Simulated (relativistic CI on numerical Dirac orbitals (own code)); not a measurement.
# Inner-shell lines of Mt LXXIX

Calculated at this level of theory: Dirac-Coulomb-Breit CI, orbitals from a KLI potential per configuration, model QED (radiative potential, 1s self-energy scaled to tabulated hydrogen-like ionisation energies), unscaled Slater integrals (own radial code, finite nucleus).

CI space (outside the closed core 1s2 2s2 3s2 3p6 3d10): 2p6 4s2 4p, 2p5 4s2 4p 4d, 2p5 4s2 4p 5s, 2p5 4s2 4p 5d, 2p6 4s 4p2, 2p5 4s 4p2 5s. Levels of other configurations are missing.

The table holds the strongest lines. The upper levels have an inner-shell vacancy. Auger decay, open to those above the ionisation limit, is not computed, and radiative decays to configurations outside the model are missing too. Absolute energies can be off by a few tenths of a per cent, so close lines can change order. LS names give the leading component, which can be well under half, for lower levels too. Brackets number the levels in order of energy.

| λ (Å) | Upper | Lower | A (s⁻¹) | gA (s⁻¹) |
| --- | --- | --- | --- | --- |
| 0.49471 | 2p5 4s2 4p 4d 4D_3/2 [13] | 2p6 4s2 4p 2P°_1/2 [1] | 2.10e+14 | 8.40e+14 |
| 0.494153 | 2p5 4s2 4p 4d 2D_3/2 [32] | 2p6 4s2 4p 2P°_3/2 [3] | 1.87e+14 | 7.46e+14 |
| 0.491355 | 2p5 4s2 4p 4d 2D_5/2 [41] | 2p6 4s2 4p 2P°_3/2 [3] | 3.18e+14 | 1.91e+15 |
| 0.491201 | 2p5 4s2 4p 4d 2P_3/2 [43] | 2p6 4s2 4p 2P°_3/2 [3] | 4.05e+14 | 1.62e+15 |
| 0.491085 | 2p5 4s2 4p 4d 2P_1/2 [44] | 2p6 4s2 4p 2P°_3/2 [3] | 8.08e+14 | 1.62e+15 |
| 0.491074 | 2p5 4s2 4p 4d 2P_1/2 [24] | 2p6 4s2 4p 2P°_1/2 [1] | 3.51e+15 | 7.01e+15 |
| 0.490992 | 2p5 4s2 4p 4d 2D_3/2 [25] | 2p6 4s2 4p 2P°_1/2 [1] | 3.45e+15 | 1.38e+16 |
| 0.490987 | 2p5 4s2 4p 4d 2D_5/2 [46] | 2p6 4s2 4p 2P°_3/2 [3] | 2.53e+15 | 1.52e+16 |
| 0.490717 | 2p5 4s2 4p 4d 2P_3/2 [48] | 2p6 4s2 4p 2P°_3/2 [3] | 3.74e+14 | 1.50e+15 |
| 0.490713 | 2p5 4s2 4p 4d 2D_5/2 [49] | 2p6 4s2 4p 2P°_3/2 [3] | 6.87e+14 | 4.12e+15 |
| 0.490678 | 2p5 4s2 4p 4d 2P_3/2 [50] | 2p6 4s2 4p 2P°_3/2 [3] | 2.66e+15 | 1.06e+16 |
| 0.490627 | 2p5 4s2 4p 4d 2S_1/2 [51] | 2p6 4s2 4p 2P°_3/2 [3] | 2.71e+15 | 5.42e+15 |
| 0.46327 | 2p5 4s 4p2 5s 4D°_7/2 [91] | 2p6 4s 4p2 2D_5/2 [5] | 9.00e+13 | 7.20e+14 |
| 0.463155 | 2p5 4s2 4p 5s 2D_5/2 [79] | 2p6 4s2 4p 2P°_3/2 [3] | 1.28e+14 | 7.70e+14 |
| 0.451428 | 2p5 4s2 4p 5d 2P_1/2 [74] | 2p6 4s2 4p 2P°_1/2 [1] | 1.64e+15 | 3.28e+15 |
| 0.451407 | 2p5 4s2 4p 5d 2D_3/2 [75] | 2p6 4s2 4p 2P°_1/2 [1] | 1.63e+15 | 6.50e+15 |
| 0.451238 | 2p5 4s2 4p 5d 2D_5/2 [127] | 2p6 4s2 4p 2P°_3/2 [3] | 7.85e+14 | 4.71e+15 |
| 0.451208 | 2p5 4s2 4p 5d 2P_3/2 [131] | 2p6 4s2 4p 2P°_3/2 [3] | 1.35e+15 | 5.38e+15 |
| 0.451158 | 2p5 4s2 4p 5d 2S_1/2 [132] | 2p6 4s2 4p 2P°_3/2 [3] | 1.51e+15 | 3.01e+15 |
| 0.451152 | 2p5 4s2 4p 5d 2D_5/2 [133] | 2p6 4s2 4p 2P°_3/2 [3] | 5.28e+14 | 3.17e+15 |
| 0.451147 | 2p5 4s2 4p 5d 2P_3/2 [134] | 2p6 4s2 4p 2P°_3/2 [3] | 2.74e+14 | 1.10e+15 |
| 0.450771 | 2p5 4s2 4p 5d 2D_5/2 [135] | 2p6 4s2 4p 2P°_3/2 [3] | 3.21e+14 | 1.93e+15 |
| 0.361493 | 2p5 4s2 4p 4d 2D_3/2 [156] | 2p6 4s2 4p 2P°_1/2 [1] | 2.60e+15 | 1.04e+16 |
| 0.361335 | 2p5 4s2 4p 4d 4D_3/2 [164] | 2p6 4s2 4p 2P°_3/2 [3] | 7.25e+14 | 2.90e+15 |
| 0.361289 | 2p5 4s2 4p 4d 2P_1/2 [157] | 2p6 4s2 4p 2P°_1/2 [1] | 2.77e+15 | 5.55e+15 |
| 0.361261 | 2p5 4s2 4p 4d 4D_3/2 [167] | 2p6 4s2 4p 2P°_3/2 [3] | 2.05e+15 | 8.22e+15 |
| 0.361225 | 2p5 4s2 4p 4d 4P_1/2 [168] | 2p6 4s2 4p 2P°_3/2 [3] | 2.70e+15 | 5.41e+15 |
| 0.361217 | 2p5 4s2 4p 4d 2D_5/2 [169] | 2p6 4s2 4p 2P°_3/2 [3] | 2.64e+15 | 1.58e+16 |
| 0.338704 | 2p5 4s2 4p 5d 2D_3/2 [185] | 2p6 4s2 4p 2P°_1/2 [1] | 8.33e+14 | 3.33e+15 |
| 0.338678 | 2p5 4s2 4p 5d 2P_1/2 [186] | 2p6 4s2 4p 2P°_1/2 [1] | 1.35e+15 | 2.69e+15 |
| 0.338546 | 2p5 4s2 4p 5d 4D_3/2 [212] | 2p6 4s2 4p 2P°_3/2 [3] | 4.11e+14 | 1.65e+15 |
| 0.338516 | 2p5 4s2 4p 5d 2D_3/2 [214] | 2p6 4s2 4p 2P°_3/2 [3] | 9.26e+14 | 3.70e+15 |
| 0.338492 | 2p5 4s2 4p 5d 2D_5/2 [216] | 2p6 4s2 4p 2P°_3/2 [3] | 1.26e+15 | 7.55e+15 |
| 0.33848 | 2p5 4s2 4p 5d 4D_1/2 [217] | 2p6 4s2 4p 2P°_3/2 [3] | 1.09e+15 | 2.18e+15 |
| 0.338438 | 2p5 4s2 4p 5d 2D_3/2 [187] | 2p6 4s2 4p 2P°_1/2 [1] | 5.02e+14 | 2.01e+15 |

Time and hardware: the run behind this took 0.7 s of wall time on one thread (processor not recorded).
